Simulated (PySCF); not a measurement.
Match the calculated data to a structure.

All candidates are C2H12O2Si4.

- Rotational structure: rotational constants A, B, C: 1.527, 0.560, 0.449 GHz [GFN2-xTB]
- Dipole: 0.66 D [PBE0/pcSseg-1]
- 13C NMR: chemical shifts (computed TMS as zero) by class: 150.4 (1 C), 141.4 (1 C) ppm [GIAO PBE0/pcSseg-1]
- 1H NMR: chemical shifts (computed TMS as zero) by class: 6.86 (1 H), 6.43 (1 H), 6.07 (1 H), 5.89 (1 H), 5.27 (3 H), 4.97 (1 H), 4.90 (1 H), 3.57 (3 H) ppm [GIAO PBE0/pcSseg-1]
- NMR, other nuclei: isotropic shieldings of nuclei other than C and H, by class: 276 (1 O), 295 (1 O), 368 (1 Si), 392 (1 Si), 396 (1 Si), 470 (1 Si) ppm [GIAO PBE0/pcSseg-1]

Electronic properties: PySCF, gas phase, density fitting. Levels stand in brackets. Isolated species at its GFN2-xTB geometry (one conformer only). Each NMR value is the plain mean over a class of atoms that symmetry, rotation or inversion makes alike.

Question: Which candidate is it?
A. `C=C[Si@H](O[SiH3])[SiH2]O[SiH3]`
B. `[SiH3]C[C@@H]1[SiH2]O[Si@@H]1O[SiH3]`
C. `C[SiH2][Si@H]([SiH2]O)[SiH2]C=O`
D. `C=C[Si@H]([SiH3])O[SiH2]O[SiH3]`

Answer: D. It is `C=C[Si@H]([SiH3])O[SiH2]O[SiH3]`. Numbering: `[CH2:1]=[CH:2][Si@H:3]([SiH3:4])[O:5][SiH2:6][O:7][SiH3:8]`. Its formula, C2H12O2Si4, gives 1 degree of unsaturation: 0 rings and 1 π bond in the structure found. 2 carbons fall into 2 classes; from least to most shielded: alkene CH carbon [C2] (150.4 ppm), terminal =CH2 carbon [C1] (141.4 ppm). Hydrogen classes from least to most shielded: 1 H on an alkene CH carbon, C2 (6.86 ppm), 1 H on a terminal =CH2 carbon, C1 (6.43 ppm), 1 H on an oxygen-bound silicon, Si3 (6.07 ppm), 1 H on a terminal =CH2 carbon, C1 (5.89 ppm), 3 H on an oxygen-bound silicon, Si8 (5.27 ppm), 1 H on an oxygen-bound silicon, Si6 (4.97 ppm), 1 H on an oxygen-bound silicon, Si6 (4.90 ppm), 3 H on an SiH3 silicon, Si4 (3.57 ppm). The other shieldings belong to: 276 ppm, siloxane oxygen [O5]; 295 ppm, siloxane oxygen [O7]; 368 ppm, oxygen-bound silicon [Si3]; 392 ppm, oxygen-bound silicon [Si8]; 396 ppm, oxygen-bound silicon [Si6]; 470 ppm, SiH3 silicon [Si4]. The optimised geometry has point group C1 and is an asymmetric top.

The others, at the same levels:
- `C[SiH2][Si@H]([SiH2]O)[SiH2]C=O` fails: its computed 13C shifts are 262.8 (1 C), -7.5 (1 C) ppm, 1H shifts are 12.71 (1 H), 5.65 (1 H), 5.54 (1 H), 4.80 (1 H), 4.66 (1 H), 4.30 (1 H), 4.10 (1 H), 3.93 (1 H), 2.87 (1 H), 0.38 (3 H) ppm and rotational constant A is 1.013 GHz (against 1.527 GHz).
- `[SiH3]C[C@@H]1[SiH2]O[Si@@H]1O[SiH3]` fails: its computed 13C shifts are 32.2 (1 C), 6.7 (1 C) ppm, 1H shifts are 5.52 (1 H), 5.41 (1 H), 5.31 (3 H), 5.16 (1 H), 3.86 (3 H), 1.93 (1 H), 1.32 (1 H), 1.24 (1 H) ppm and rotational constant A is 1.047 GHz (against 1.527 GHz).
- `C=C[Si@H](O[SiH3])[SiH2]O[SiH3]` fails: its computed 1H shifts are 6.80 (1 H), 6.57 (1 H), 6.17 (1 H), 5.91 (1 H), 5.59 (1 H), 5.51 (1 H), 5.09 (3 H), 5.06 (3 H) ppm, rotational constant A is 1.872 GHz (against 1.527 GHz) and smallest rotational constant is 0.389 GHz (against 0.449 GHz).

Each candidate is one conformer, not necessarily the lowest. Dipoles, sizes and rotational constants follow the conformer. The torsions of the flexible species, by atom-mapped SMILES:
- `[CH2:1]=[CH:2][Si@H:3]([SiH3:4])[O:5][SiH2:6][O:7][SiH3:8]`: C1–C2–Si3–Si4 -40°, C2–Si3–O5–Si6 -176°, Si3–O5–Si6–O7 -5°, O5–Si6–O7–Si8 13°
- `[SiH3:1][CH2:2][C@@H:3]1[SiH2:4][O:5][Si@@H:6]1[O:7][SiH3:8]`: Si1–C2–C3–Si4 172°, O5–Si6–O7–Si8 -50°
- `[CH2:1]=[CH:2][Si@H:3]([O:4][SiH3:5])[SiH2:6][O:7][SiH3:8]`: C1–C2–Si3–O4 167°, C2–Si3–O4–Si5 11°, C2–Si3–Si6–O7 -64°

The conformers of `C[SiH2][Si@H]([SiH2]O)[SiH2]C=O` aren't listed.

Cost: 4 timed runs behind this (PBE0/pcSseg-1 NMR shielding; inputs of 20 atoms) took 42 to 80 s of wall time each, on one thread of Arm Neoverse V1 or Arm Neoverse V2. The hosts were shared with other jobs, which can slow a run.
